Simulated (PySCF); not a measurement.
One change at a time: excitation energies

Level of theory: TDDFT B3LYP/def2-SVPD, vertical, gas phase, core orbitals frozen in the response (PySCF). Geometries: GFN2-xTB; one conformer of each isolated species. Triplets are in the Tamm–Dancoff approximation.

Parent: `N#CC[C@@H]([SiH3])CCl`, with lowest singlet excitation energy 6.95 eV, lowest triplet energy 6.38 eV, S1–T1 gap 0.56 eV, HOMO energy -8.45 eV, HOMO–LUMO gap 8.00 eV, mean static polarisability 91.6 au. Its spectrum: 178 nm (f 0.005); 176 nm (f 0.004); 168 nm (f 0.020); 165 nm (f 0.024); 162 nm (f 0.013).

Problem. Give the shifts from the parent for: C replaced by Si (`N#C[SiH2][C@@H]([SiH3])CCl`); C replaced by Si (`N#CC[C@@H]([SiH3])[SiH2]Cl`); Cl replaced by F (`N#CC[C@H]([SiH3])CF`); terminal Cl group replaced by H (`C[C@H]([SiH3])CC#N`).

Solution. 

```json
{"change": "C replaced by Si", "SMILES": "N#C[SiH2][C@@H]([SiH3])CCl", "Δ S1 (eV)": "-0.12", "Δ T1 (eV)": "-0.42", "Δ S1−T1 (eV)": "+0.31", "Δ HOMO (eV)": "-0.17", "Δ gap (eV)": "-0.22", "Δ α (au)": "+14.2"}
{"change": "C replaced by Si", "SMILES": "N#CC[C@@H]([SiH3])[SiH2]Cl", "Δ S1 (eV)": "+0.03", "Δ T1 (eV)": "+0.04", "Δ S1−T1 (eV)": "-0.01", "Δ HOMO (eV)": "-0.05", "Δ gap (eV)": "-0.05", "Δ α (au)": "+11.3"}
{"change": "Cl replaced by F", "SMILES": "N#CC[C@H]([SiH3])CF", "Δ S1 (eV)": "+0.67", "Δ T1 (eV)": "+0.12", "Δ S1−T1 (eV)": "+0.56", "Δ HOMO (eV)": "-0.41", "Δ gap (eV)": "+0.56", "Δ α (au)": "-12.6"}
{"change": "terminal Cl group replaced by H", "SMILES": "C[C@H]([SiH3])CC#N", "Δ S1 (eV)": "+0.48", "Δ T1 (eV)": "+0.11", "Δ S1−T1 (eV)": "+0.37", "Δ HOMO (eV)": "-0.15", "Δ gap (eV)": "+0.32", "Δ α (au)": "-12.6"}
```

S1 falls most with C replaced by Si (-0.12 eV), and it rises most with Cl replaced by F (+0.67 eV). S1 is simply the lowest singlet of each species and needn't be the same kind of state throughout. Over these 4 changes the shifts of S1 and of the HOMO–LUMO gap correlate with r = 1.00.

Cost: 5 timed runs behind this (TDDFT B3LYP/def2-SVPD; inputs of 15 atoms) took 56 to 81 s of wall time each (median 77 s), on one thread of Arm Neoverse N1. The hosts were shared, so the times are rough.
